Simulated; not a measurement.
Species: Po II. Configuration: [Hg] 6p3 (the NIST ground configuration). Method: Dirac Kohn-Sham, PBEsol, spin-unpolarised, spherical densities, point nucleus; open shells fill j = l - 1/2 first; computed with a radial shooting solver on a logarithmic mesh with Libxc functionals.

Unscreened Slater integrals over Kohn-Sham orbitals (eV). Large and small components are both included.

F0(6p3/2,6p3/2): 8.9952
F2(6p3/2,6p3/2): 4.8660
F0(6p3/2,6p1/2): 9.5052
G2(6p3/2,6p1/2): 4.9625
F0(6p3/2,6s1/2): 10.138
G1(6p3/2,6s1/2): 5.8834
F0(6p3/2,5d5/2): 11.168
F2(6p3/2,5d5/2): 3.3541
G1(6p3/2,5d5/2): 1.1687
G3(6p3/2,5d5/2): 1.0205
F0(6p1/2,6p1/2): 10.148
F0(6p1/2,6s1/2): 10.974
G1(6p1/2,6s1/2): 7.2956
F0(6p1/2,5d5/2): 12.415
G3(6p1/2,5d5/2): 1.5760
F0(6s1/2,6s1/2): 12.101
F0(6s1/2,5d5/2): 14.325
G2(6s1/2,5d5/2): 2.9690
F0(5d5/2,5d5/2): 20.587
F2(5d5/2,5d5/2): 10.792
F4(5d5/2,5d5/2): 7.2344

The run behind this took 0.18 s (wall time) on one thread (processor not recorded).
